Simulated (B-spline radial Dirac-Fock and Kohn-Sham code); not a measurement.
Model: Dirac-Fock densities. Program: an atomic code on a B-spline grid.

**Question.** This computed X-ray form factor belongs to an atom or ion in its tabulated ground configuration. Which?

```tsv
sin θ/λ (Å⁻¹)	f₀
0.2	50.813
0.25	50.164
0.5	45.220
0.7	39.955
0.8	37.172
1.2	26.984
2	16.347
2.5	13.590
4	7.690
```

**Answer.** Rn³⁴⁺, with 52 electrons in [Kr] 4d10 4f6. f₀ tends to the number of electrons as s goes to zero, which the first rows give only roughly, and the rate of fall reflects the nuclear charge, 86.

**Question.** This computed X-ray form factor belongs to an atom or ion in its tabulated ground configuration. Which?

| sin θ/λ (Å⁻¹) | f₀ |
| --- | --- |
| 0.07 | 59.824 |
| 0.09 | 59.709 |
| 0.1 | 59.641 |
| 0.16 | 59.088 |
| 0.19 | 58.720 |
| 0.57 | 49.810 |
| 0.67 | 46.615 |
| 1.72 | 20.086 |
| 2.01 | 17.127 |

**Answer.** Pa³¹⁺, with 60 electrons in [Kr] 4d10 4f14. f₀ tends to the number of electrons as s goes to zero, which the first rows give only roughly, and the rate of fall reflects the nuclear charge, 91.

**Question.** This computed X-ray form factor belongs to an atom or ion in its tabulated ground configuration. Which?

```
sin θ/λ (Å⁻¹)      f₀
         0.05  41.973
         0.15  41.758
          0.2  41.571
          0.4  40.325
          0.7  37.207
          0.9  34.567
          1.1  31.719
          1.4  27.472
            4  10.669
```

**Answer.** No⁶⁰⁺, with 42 electrons in [Kr] 4d6. f₀ tends to the number of electrons as s goes to zero, which the first rows give only roughly, and the rate of fall reflects the nuclear charge, 102.

**Question.** This computed X-ray form factor belongs to an atom or ion in its tabulated ground configuration. Which?

| sin θ/λ (Å⁻¹) | f₀ |
| --- | --- |
| 0.05 | 8.000 |
| 0.07 | 7.999 |
| 0.12 | 7.998 |
| 0.21 | 7.994 |
| 0.26 | 7.991 |
| 0.32 | 7.986 |
| 1.24 | 7.800 |
| 1.51 | 7.706 |
| 2.71 | 7.107 |

**Answer.** Bk⁸⁹⁺, with 8 electrons in [He] 2s2 2p4. f₀ tends to the number of electrons as s goes to zero, which the first rows give only roughly, and the rate of fall reflects the nuclear charge, 97.
